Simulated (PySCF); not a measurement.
Cost against size for one kind of job: GIAO PBE0/pcSseg-1 NMR shielding, non-relativistic, gas phase in PySCF; work: shieldings, ring-centre shieldings, charges and field gradients. Hardware: Arm Neoverse V2, one thread (shared host). Times come from a shared host and carry two figures at best.

```tsv
species (SMILES)	atoms	electrons	basis functions	SCF cycles	wall time
O=C1C=C(Cl)C1	9	52	124	14	?
CN(C)B1OBOB(P)O1	19	82	222	14	?
C[C@@H]1C[C@H](F)[O+]([GaH3-])[C@@H]1C	23	98	247	11	?
CC[C@@H]1CC[O+]([GaH2-][F])C1	23	98	247	12	61 s
C[C@@H](F)[GaH2-][O+]1CCCC1	23	98	247	12	59 s
FCC[C@@H]1CC[O+]([GaH3-])C1	23	98	247	11	59 s
CC[C@@H]1CC[C@@H](F)[O+]1[GaH3-]	23	98	247	11	59 s
N[SiH2][SiH2]O[C@H]1CC[SiH2]C1	24	96	249	13	61 s
```

Task: Estimate the withheld figures.

Result: `O=C1C=C(Cl)C1`: 11 s; `CN(C)B1OBOB(P)O1`: 45 s; `C[C@@H]1C[C@H](F)[O+]([GaH3-])[C@@H]1C`: 63 s.

Task: With all rows, how does the wall time grow with the number of basis functions N?

Result: A straight line through log(time) against log(N) has slope 2.5 between N = 124 and 249, and the rows scatter about it by a factor of about 1.0 (standard error of the fit). This is a fit to these rows, whose iteration counts differ, not the method's formal scaling.
